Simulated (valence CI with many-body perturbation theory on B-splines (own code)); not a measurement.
Values are calculated unless marked as measured or tabulated.
Level structure of Cf91+

Method: relativistic CI+MBPT: five valence electrons over a frozen Dirac-Fock core [He], radial functions for each j: 9 s, 9 p, 8 d, 6 f, 3 g, 1 h, with the one-electron correlation potential Σ1, the two-electron term Σ2, the three-electron term Σ3, Breit, model QED; selected CI, second order for the rest (own B-spline code, finite nucleus).

The last digits are not significant, and no measured levels were compared; by estimate large intervals hold to a few tenths of a per cent, small ones and those within an open d or f shell to about a per cent. Among the levels kept, up to 1500 cm⁻¹ of a level comes from second order outside the variational space, and about a tenth of that is noise between levels of different J, which matters for small intervals.

Levels 1 to 45 of 83, with energies above the lowest level, (2s^2 2p1/2^2 2p3/2) J=3/2. "Leading %" is the weight of the configuration and term that name the level; weights of strongly mixed levels are sums over their largest components and can fall short. In the jj column 3d3/2^4 stands for four electrons in 3d with j = 3/2.

```csv
No.,Configuration,Term,J,E (× 10³ cm⁻¹),Leading %,Second component,g,Leading jj
1,2s2 2p3,2P°,3/2,0.00,50,28 % 2s2 2p3 2D°,1.274,2s^2 2p1/2^2 2p3/2 (100 %)
2,2s2 2p3,4S°,3/2,43745,56,44 % 2s2 2p3 2D°,1.409,2s^2 2p1/2 2p3/2^2 (100 %)
3,2s2 2p3,2D°,5/2,43897,100,,1.128,2s^2 2p1/2 2p3/2^2 (100 %)
4,2s2 2p3,2P°,1/2,44608,100,,0.567,2s^2 2p1/2 2p3/2^2 (100 %)
5,2s 2p4,4P,5/2,48221,68,32 % 2s 2p4 2D,1.401,2s 2p1/2^2 2p3/2^2 (100 %)
6,2s 2p4,2S,1/2,49527,66,23 % 2s 2p4 4P,1.922,2s 2p1/2^2 2p3/2^2 (100 %)
7,2s 2p4,2P,3/2,49540,54,34 % 2s 2p4 2D,1.142,2s 2p1/2^2 2p3/2^2 (100 %)
8,2s2 2p3,2P°,3/2,88556,50,28 % 2s2 2p3 2D°,1.264,2s^2 2p3/2^3 (99 %)
9,2s 2p4,4P,3/2,92380,87,9 % 2s 2p4 2D,1.569,2s 2p1/2 2p3/2^3 (100 %)
10,2s 2p4,2D,5/2,92723,68,32 % 2s 2p4 4P,1.252,2s 2p1/2 2p3/2^3 (100 %)
11,2s 2p4,2P,1/2,93648,66,34 % 2s 2p4 4P,1.303,2s 2p1/2 2p3/2^3 (100 %)
12,2s 2p4,2D,3/2,93661,57,42 % 2s 2p4 2P,0.960,2s 2p1/2 2p3/2^3 (100 %)
13,2p5,2P°,3/2,98602,99,,1.269,2p1/2^2 2p3/2^3 (99 %)
14,2s2 2p2 3s,4P,1/2,122300,45,33 % 2s2 2p2 3s 2S,1.966,2s^2 2p1/2^2 3s (100 %)
15,2s2 2p2 3p,2P°,1/2,123660,48,37 % 2s2 2p2 3p 4D°,0.625,2s^2 2p1/2^2 3p1/2 (100 %)
16,2s2 2p2 3p,2P°,3/2,136690,36,19 % 2s2 2p2 3p 4D°,1.306,2s^2 2p1/2^2 3p3/2 (100 %)
17,2s2 2p2 3d,2D,3/2,137700,44,32 % 2s2 2p2 3d 4F,0.770,2s^2 2p1/2^2 3d3/2 (100 %)
18,2s 2p4,4P,1/2,137780,43,34 % 2s 2p4 2S,1.880,2s 2p3/2^4 (100 %)
19,2s2 2p2 3d,2D,5/2,140710,38,18 % 2s2 2p2 3d 4D,1.175,2s^2 2p1/2^2 3d5/2 (100 %)
20,2p5,2P°,1/2,142780,100,,0.567,2p1/2 2p3/2^4 (100 %)
21,2s2 2p2 3s,4P,3/2,166340,88,10 % 2s2 2p2 3s 2P,1.627,2s^2 2p1/2 2p3/2 3s (100 %)
22,2s2 2p2 3s,2P,1/2,166460,67,33 % 2s2 2p2 3s 4P,1.269,2s^2 2p1/2 2p3/2 3s (100 %)
23,2s2 2p2 3s,2D,5/2,166470,66,34 % 2s2 2p2 3s 4P,1.269,2s^2 2p1/2 2p3/2 3s (100 %)
24,2s2 2p2 3s,2D,3/2,166570,64,35 % 2s2 2p2 3s 2P,0.911,2s^2 2p1/2 2p3/2 3s (100 %)
25,2s2 2p2 3p,4P°,1/2,167670,50,28 % 2s2 2p2 3p 4D°,1.712,2s^2 2p1/2 2p3/2 3p1/2 (100 %)
26,2s2 2p2 3p,4D°,3/2,167700,53,23 % 2s2 2p2 3p 2D°,1.092,2s^2 2p1/2 2p3/2 3p1/2 (100 %)
27,2s2 2p2 3p,2F°,5/2,167780,51,30 % 2s2 2p2 3p 2D°,1.003,2s^2 2p1/2 2p3/2 3p1/2 (100 %)
28,2s2 2p2 3p,2P°,3/2,168420,43,23 % 2s2 2p2 3p 2D°,1.268,2s^2 2p1/2 2p3/2 3p1/2 (99 %)
29,2s 2p3 3s,4P°,5/2,170360,49,24 % 2s 2p3 3s 6S°,1.543,2s 2p1/2^2 2p3/2 3s (100 %)
30,2s 2p3 3s,2P°,3/2,170730,36,22 % 2s 2p3 3s 4S°,1.373,2s 2p1/2^2 2p3/2 3s (99 %)
31,2s 2p3 3s,2P°,1/2,171530,44,29 % 2s 2p3 3s 4D°,0.813,2s 2p1/2^2 2p3/2 3s (100 %)
32,2s 2p3 3s,2P°,3/2,171670,40,20 % 2s 2p3 3s 4S°,1.349,2s 2p1/2^2 2p3/2 3s (100 %)
33,2s 2p3 3p,2D,5/2,171810,27,19 % 2s 2p3 3p 4D,1.278,2s 2p1/2^2 2p3/2 3p1/2 (100 %)
34,2s 2p3 3p,4P,3/2,171840,30,19 % 2s 2p3 3p 6P,1.602,2s 2p1/2^2 2p3/2 3p1/2 (100 %)
35,2s 2p3 3p,2P,1/2,172880,37,19 % 2s 2p3 3p 4P,1.255,2s 2p1/2^2 2p3/2 3p1/2 (100 %)
36,2s 2p3 3p,2D,3/2,172890,36,20 % 2s 2p3 3p 4F,0.942,2s 2p1/2^2 2p3/2 3p1/2 (100 %)
37,2s2 2p2 4s,4P,1/2,178830,45,33 % 2s2 2p2 4s 2S,1.981,2s^2 2p1/2^2 4s (100 %)
38,2s2 2p2 4p,2P°,1/2,179370,48,37 % 2s2 2p2 4p 4D°,0.643,2s^2 2p1/2^2 4p1/2 (100 %)
39,2s2 2p2 3p,4D°,5/2,180610,51,36 % 2s2 2p2 3p 4P°,1.389,2s^2 2p1/2 2p3/2 3p3/2 (100 %)
40,2s2 2p2 3p,2P°,1/2,180650,38,29 % 2s2 2p2 3p 4P°,1.539,2s^2 2p1/2 2p3/2 3p3/2 (100 %)
41,2s2 2p2 3p,2D°,3/2,180680,52,19 % 2s2 2p2 3p 2P°,1.066,2s^2 2p1/2 2p3/2 3p3/2 (100 %)
42,2s2 2p2 3p,2F°,7/2,180710,66,34 % 2s2 2p2 3p 4D°,1.186,2s^2 2p1/2 2p3/2 3p3/2 (100 %)
43,2s2 2p2 3p,4S°,3/2,181010,35,28 % 2s2 2p2 3p 2D°,1.414,2s^2 2p1/2 2p3/2 3p3/2 (100 %)
44,2s2 2p2 3p,2D°,5/2,181070,68,14 % 2s2 2p2 3p 2F°,1.144,2s^2 2p1/2 2p3/2 3p3/2 (100 %)
45,2s2 2p2 3p,2P°,1/2,181370,88,8 % 2s2 2p2 3p 4D°,0.566,2s^2 2p1/2 2p3/2 3p3/2 (100 %)
```

The ionisation energy to 2s2 2p2 3P_0 of the next ion comes out as 30458 eV (NIST: 30500 ± 300 eV (theoretical)). All 83 levels together are meant to be complete up to 189060 × 10³ cm⁻¹.

Timing: the run behind this took 2.4 min of wall time on one thread of Arm Neoverse V2. The host was shared, so the time is rough.
